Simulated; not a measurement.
Lu V, configuration [Xe] 4f12.75 5f0.25 (fractional occupations, a model configuration). Method: scalar-relativistic Kohn-Sham, LDA (Slater exchange, Perdew-Zunger correlation), spin-polarised, spherical densities, point nucleus; open shells are filled with parallel spins first (spin-orbit coupling, left out, can overturn this in heavy ions); computed with a radial shooting solver on a logarithmic mesh with Libxc functionals.

Unscreened Slater integrals over Kohn-Sham orbitals (hartree). They are taken over the spin-up orbitals. Empty in this configuration: 5d.

\begin{tabular}{lr}
integral & value \\ \hline
F0(5f,5f) & 0.25287 \\
F2(5f,5f) & 0.13558 \\
F4(5f,5f) & 0.089891 \\
F6(5f,5f) & 0.066275 \\
F0(5f,4f) & 0.33201 \\
F2(5f,4f) & 0.036480 \\
F4(5f,4f) & 0.013758 \\
F6(5f,4f) & 0.0084202 \\
G0(5f,4f) & 0.013405 \\
G2(5f,4f) & 0.012990 \\
G4(5f,4f) & 0.0092528 \\
G6(5f,4f) & 0.0069424 \\
F0(5f,5p) & 0.31920 \\
F2(5f,5p) & 0.078507 \\
G2(5f,5p) & 0.028689 \\
G4(5f,5p) & 0.019814 \\
F0(5f,5s) & 0.32204 \\
G3(5f,5s) & 0.012431 \\
F0(5f,5d) & 0.30954 \\
F2(5f,5d) & 0.11230 \\
F4(5f,5d) & 0.062218 \\
G1(5f,5d) & 0.097879 \\
G3(5f,5d) & 0.060083 \\
G5(5f,5d) & 0.042520 \\
F0(4f,4f) & 1.3742 \\
F2(4f,4f) & 0.65529 \\
F4(4f,4f) & 0.41150 \\
F6(4f,4f) & 0.29614 \\
F0(4f,5p) & 0.83106 \\
F2(4f,5p) & 0.27508 \\
G2(4f,5p) & 0.13100 \\
G4(4f,5p) & 0.10372 \\
F0(4f,5s) & 0.93174 \\
G3(4f,5s) & 0.15872 \\
F0(4f,5d) & 0.63928 \\
F2(4f,5d) & 0.15997 \\
F4(4f,5d) & 0.077694 \\
G1(4f,5d) & 0.068583 \\
G3(4f,5d) & 0.058129 \\
G5(4f,5d) & 0.044899 \\
F0(5p,5p) & 0.68607 \\
F2(5p,5p) & 0.37124 \\
F0(5p,5s) & 0.73186 \\
G1(5p,5s) & 0.48993 \\
F0(5p,5d) & 0.57124 \\
F2(5p,5d) & 0.28402 \\
G1(5p,5d) & 0.33795 \\
G3(5p,5d) & 0.20979 \\
F0(5s,5s) & 0.79150 \\
F0(5s,5d) & 0.59395 \\
G2(5s,5d) & 0.21754 \\
F0(5d,5d) & 0.50388 \\
F2(5d,5d) & 0.26742 \\
F4(5d,5d) & 0.17836 \\
\end{tabular}

Derived for the open shells (J is the average intra-shell exchange parameter used in DFT+U). 4f: F4/F2 = 0.628, F6/F2 = 0.452, J = (286 F2 + 195 F4 + 250 F6)/6435 = 0.05310 hartree. 5f: F4/F2 = 0.663, F6/F2 = 0.489, J = (286 F2 + 195 F4 + 250 F6)/6435 = 0.01132 hartree.

The run behind this took 0.42 s of wall time on one thread (processor not recorded).
